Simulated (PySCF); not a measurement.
Successive ionisation energies of one element at GMP2 (screened spin-orbit), starting from the ion with 10 electrons. Calculated with PySCF 2.14, two-component X2C-1e (Gaussian nucleus, no Breit or QED terms), each ion in its own even-tempered basis; GMP2 freezes the deep shells of the larger ions and drops the highest virtual spinors; eV.

24097.4, 24512.1, 24963.5, 25385.2, 29472.9, 30005.3, 30739.6, 31177.2, 123472.3, 125499.7

Question: Which element is it?

Answer: Thorium (Th, Z = 90); the list starts at Th⁸⁰⁺. The hydrogenic estimate 13.606 eV × (q + 1)²/n² with q = 80 and n = 2 gives 22316.7 eV for the first entry, a lower bound because the other electrons screen the nucleus only in part.
